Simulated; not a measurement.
Reaction (formal exchange of groups at the Si–Si bond): `[SiH3][SiH2][SiH2][SiH3]` + ethanol → `CC(O)[SiH3]` + trisilane

Isolated molecules relaxed with PBE0-D4/def2-TZVP; ΔE leaves out vibrations. CCSD(T)/CBS adds triple-zeta CCSD(T) − MP2 to the extrapolated MP2 energy (def2 sets, frozen cores). DFT in def2-TZVPP. Each species was taken in one conformer, which may not be the lowest.

`[SiH3][SiH2][SiH2][SiH3]`:

Z-matrix (Å, degrees):
```
Si
Si 1 2.338
H 1 1.488 2 111.3
H 1 1.488 2 109.6 3 120.3
H 1 1.488 2 109.9 3 -120.5
Si 2 2.338 1 109.8 3 177.7
H 2 1.490 1 109.3 3 -62.8
H 2 1.490 1 109.9 3 55.8
Si 6 2.338 2 109.8 1 56.6
H 6 1.490 2 109.1 1 -63.0
H 6 1.490 2 110.6 1 178.1
H 9 1.488 6 111.3 2 177.5
H 9 1.488 6 109.6 2 -62.2
H 9 1.488 6 109.9 2 57.0
```

`CCO`:

Cartesian coordinates in Å:
```
C -0.294 0.574 0.646
C 0.330 -0.577 -0.112
O -0.189 -0.720 -1.418
H 0.094 0.623 1.667
H -1.379 0.460 0.693
H -0.072 1.530 0.163
H 0.115 -1.523 0.392
H 1.423 -0.466 -0.136
H -0.030 0.099 -1.895
```

`CC(O)[SiH3]`:

Z-matrix (Å, degrees):
```
C
C 1 1.518
H 1 1.093 2 111.2
H 1 1.096 2 110.8 3 119.4
H 1 1.093 2 111.0 3 -120.8
O 2 1.423 1 111.9 3 -179.8
Si 2 1.896 1 112.6 3 60.8
H 2 1.102 1 108.7 3 -58.0
H 6 0.962 2 108.5 1 55.2
H 7 1.487 2 109.8 1 58.6
H 7 1.485 2 110.6 1 179.9
H 7 1.489 2 108.6 1 -60.4
```

`[SiH3][SiH2][SiH3]`:

Z-matrix (Å, degrees):
```
Si
Si 1 2.338
H 1 1.488 2 109.8
H 1 1.488 2 111.3 3 120.4
H 1 1.488 2 109.8 3 -119.2
Si 2 2.338 1 110.3 3 59.6
H 2 1.490 1 109.6 3 -179.6
H 2 1.490 1 109.6 3 -61.1
H 6 1.488 2 109.8 1 -59.5
H 6 1.488 2 109.8 1 59.7
H 6 1.488 2 111.3 1 -179.9
```

Q: Is it downhill or uphill in electronic energy at CCSD(T)/CBS, and by how much? (Best estimate.)

A: the program gave: Uphill: ΔE = +7.2 kcal/mol.

Q: What do these levels give: r2SCAN-D4, BHLYP-D4, LC-ωPBE, CCSD(T)/def2-SVP, HF/def2-QZVPP, MP2/CBS(def2)? (Best estimate.)

A: Computed: r2SCAN-D4 8.4, BHLYP-D4 7.4, LC-ωPBE 7.8, CCSD(T)/def2-SVP 7.1, HF/def2-QZVPP 5.8, MP2/CBS(def2) 6.3 kcal/mol.

Largest T1 diagnostic among the species: 0.014.

Leaving LDA and LC-ωPBE aside and taking each functional with its dispersion term where it has one, the values, not all of them listed here, spread over 3.8 kcal/mol, from ωB97M-V to PBE-D4. LDA lies −1.1 kcal/mol from PBE without D4.

Wall-clock times of runs on species here (9 to 14 atoms): PBE-D4/def2-TZVPP single point (4 runs), 1.1 to 3.1 s each; BHLYP-D4/def2-TZVPP single point (4 runs), 1.4 to 4.4 s each; CCSD(T)/def2-SVP single point (4 runs), 0.9 to 4 s each; wB97M-V/def2-TZVPP single point (4 runs), 4.3 to 16 s each; MP2/def2-QZVPP single point (4 runs), 8.5 to 29 s each; PBE0-D4/def2-TZVP vibrational analysis (4 runs), 52 s to 3.4 min each. They ran on 2 to 4 threads of various Arm Neoverse and Intel Xeon processors (where recorded). Some hosts were shared, so the times are rough. The program was a development build.
